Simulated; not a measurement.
Coupled-cluster diagnostics for the cluster NbS₂ (the lowest doublet isomer of a short search).

Geometry of the doublet (PBE-D4/def2-TZVP):

```xyz
3

Nb   -0.6191   -0.6775   -1.0419
S     0.3896   -0.5433    1.0469
S     0.2295    1.2208   -0.0050
```

In the def2 sets Nb takes a core potential; there is no spin–orbit coupling. Correlated methods freeze 10 core orbitals; core or outer-core shells of Nb are correlated, in sets that lack core-valence functions. In CCSD on the charge 0 quartet the largest single amplitude is 0.19, so its Hartree–Fock determinant may place the open shell otherwise than the density functionals do. The geometry of the doublet was relaxed on an unsound state (⟨S²⟩ 1.73, where a pure state has 0.75). At PBE0-D4/def2-TZVP a triplet of charge 1 lies 1.28 eV below the restricted singlet at the same geometry. That triplet is doubtful there (⟨S²⟩ 2.35, where a pure state has 2.00). At PBE0-D4/def2-TZVPD a triplet of charge -1 lies 1.12 eV below the restricted singlet at the same geometry. That triplet is doubtful there (⟨S²⟩ 2.57, where a pure state has 2.00). The structure comes from a short search, and lower isomers may exist.

Geometry of the charge 0 quartet (PBE-D4/def2-TZVP):

```csv
atom,x (Å),y (Å),z (Å)
Nb1,1.255,-0.576,-0.234
S2,-0.853,-0.471,0.777
S3,-0.402,1.047,-0.542
```

(1) Estimate the CCSD(T) correlation energy, the shares of MP2 and (T), T1 and the reference's ⟨S²⟩ for: charge 0, doublet, own geometry in def2-TZVPP; charge 0, quartet, own geometry in def2-TZVPP; charge 1, singlet, vertical in def2-TZVPP; charge -1, singlet, vertical in def2-TZVPD; and the rough time on 4 threads of Arm Neoverse V2 on a shared host.

Results:

(1) 
| state | basis | correlation (eV) | MP2 share (%) | (T) share (%) | T1 | ⟨S²⟩ (pure) | wall time | remarks |
| --- | --- | --- | --- | --- | --- | --- | --- | --- |
| charge 0, doublet, own geometry | def2-TZVPP | -21.356 | 90.9 | 6.1 | 0.053 | 1.74 (0.75) | 64 s | flagged by the program, large T1 (0.053), spin-contaminated (⟨S²⟩ 1.74) |
| charge 0, quartet, own geometry | def2-TZVPP | -20.960 | 91.7 | 5.7 | 0.040 | 3.83 (3.75) | 21 s | – |
| charge 1, singlet, vertical | def2-TZVPP | -21.496 | 91.3 | 6.7 | 0.057 | 0.00 (0.00) | 10 s | large T1 (0.057), restricted SCF unstable |
| charge -1, singlet, vertical | def2-TZVPD | -22.069 | 85.7 | 12.2 | 0.207 | 0.00 (0.00) | 33 s | flagged by the program, large T1 (0.207), restricted SCF unstable |
Customary marks for T1 are 0.02 (closed shells), 0.045 (open shells) and about 0.05 (3d metals). T1 exceeds 0.02 in 4 of 4 rows and 0.045 in 3; the higher it lies, the less the single-reference result can be trusted.
